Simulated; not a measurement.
Values are calculated unless marked as measured or tabulated.
Species: the thorium ion Th35+. Configuration: [Kr] 4d10 4f9 (the NIST ground configuration). Level of theory: Dirac Kohn-Sham, PBEsol, spin-unpolarised, spherical densities, finite nucleus; open shells fill j = l - 1/2 first; Fermi nuclear charge, rms radius 5.7848 fm (a radial shooting solver on a logarithmic mesh with Libxc functionals).

Radial electron density D(r) = 4 pi r^2 rho(r):

r (bohr)  D(r) (e/bohr)
0.00186           44.62
0.002114          51.73
0.002384          59.08
0.002688          67.05
0.00303           75.56
0.003417          84.49
0.003852          93.64
0.004343          102.8
0.004936          112.2
0.005566          120.2
0.006275          127.2
0.007075          132.6
0.007978          136.2
0.008995          137.7
0.01014           137.1
0.01153           134.3
0.013             130.3
0.01465           125.9
0.01652           122.3
0.01863           120.8
0.021             122.4
0.02368           127.8
0.02691           137.6
0.03035           149.1
0.03421           160.6
0.03858           169.3
0.04349           172.7
0.04904           169.6
0.05529           160.9
0.06284           149.1
0.07085           140.7
0.07989           138.9
0.09007           144.8
0.1016            155.2
0.1145            163.5
0.1291            162.8
0.1467            148.7
0.1654            126.9
0.1865            105.5
0.2103            93.09
0.2371            92.61
0.2674            99.19
0.3015            103.6
0.3426            97.47
0.3863            80.43
0.4356            57.32
0.4911            34.94
0.5537            18.04
0.6243            7.800
0.7039            2.789
0.8              0.7407
0.902            0.1686
1.017           0.02972
1.147          0.003945

D(r) has 4 maxima, at r = 0.00921, 0.0435, 0.121, 0.304 bohr, and minima at 0.0188, 0.0774, 0.224 bohr, inside which lie 2.07, 10.98, 30.35 electrons.

The calculation behind this took 0.08 s (wall time) on one thread (processor not recorded).
